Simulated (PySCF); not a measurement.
The aim was a calculation of H$_{2}$BFS (SMILES FBS), singlet, at a GFN2-xTB geometry with B3LYP/6-31G, IEF-PCM(water) run with PySCF.

Input for PySCF:
```python
from pyscf import gto, scf, dft, solvent

mol = gto.Mole()
mol.atom = '''
    B    -0.460523   -0.513993    0.395041
    F     0.462863   -1.213539    1.015742
    H    -1.582936   -0.796761    0.565810
    S     0.054614    0.817474   -0.664602
    H    -1.154042    1.208990   -1.049057
'''
mol.basis = '6-31g'
mol.charge = 0
mol.spin = 0
mol.verbose = 4
mol.build()

mf = dft.RKS(mol)
mf.xc = 'b3lyp'
mf = mf.PCM()
mf.with_solvent.method = 'IEF-PCM'
mf.with_solvent.eps = 'water'
mf.kernel()
```

It wrote (shortened):

```
level_shift factor = 0
DIIS = <class 'pyscf.scf.diis.CDIIS'>
diis_start_cycle = 1
diis_space = 8
diis_damp = 0
SCF conv_tol = 1e-09
SCF conv_tol_grad = None
SCF max_cycles = 50
direct_scf = True
direct_scf_tol = 1e-13
XC library pyscf.dft.libxc version 7.1.2
    S. Lehtola, C. Steigemann, M. J. T. Oliveira, and M. A. L. Marques,  SoftwareX 7, 1–5 (2018)
XC functionals = b3lyp
    P. J. Stephens, F. J. Devlin, C. F. Chabalowski, and M. J. Frisch,  J. Phys. Chem. 98, 11623 (1994)
radial grids:
    Treutler-Ahlrichs [JCP 102, 346 (1995); DOI:10.1063/1.469408] (M4) radial grids

becke partition: Becke, JCP 88, 2547 (1988); DOI:10.1063/1.454033
pruning grids: <function nwchem_prune>
grids dens level: 3
symmetrized grids: False
atomic radii adjust function: <function treutler_atomic_radii_adjust>
small_rho_cutoff = 0
******** <class 'pyscf.solvent.pcm.PCM'> (In testing) ********

WARN: PCM is an experimental feature. It is still in testing.
Features and APIs may be changed in the future.

lebedev_order = 29 (302 grids per sphere)
eps = water
frozen = False
Set gradient conv threshold to 3.16228e-05
Initial guess from minao.
tot grids = 66808
Traceback (most recent call last):
  File "input.py", line 22, in <module>
  File "<string>", line 2, in kernel
  File "site-packages/pyscf/scf/hf.py", line 2099, in scf
  File "site-packages/pyscf/scf/hf.py", line 132, in kernel
  File "site-packages/pyscf/solvent/_attach_solvent.py", line 88, in get_veff
  File "site-packages/pyscf/solvent/ddcosmo.py", line 764, in kernel
  File "site-packages/pyscf/solvent/pcm.py", line 470, in _get_vind
  File "site-packages/pyscf/solvent/pcm.py", line 433, in build
TypeError: unsupported operand type(s) for -: 'str' and 'float'
```

**Question.** What went wrong, and how is it mended?

**Answer.** Eps was given the solvent's name. The program stops before any SCF cycle: `TypeError: unsupported operand type(s) for -: 'str' and 'float'`. Mend: 78.3553.
```diff
 mf.with_solvent.method = 'IEF-PCM'
-mf.with_solvent.eps = 'water'
+mf.with_solvent.eps = 78.3553
 mf.kernel()
```
The mended run converges to -524.10331 Eh.
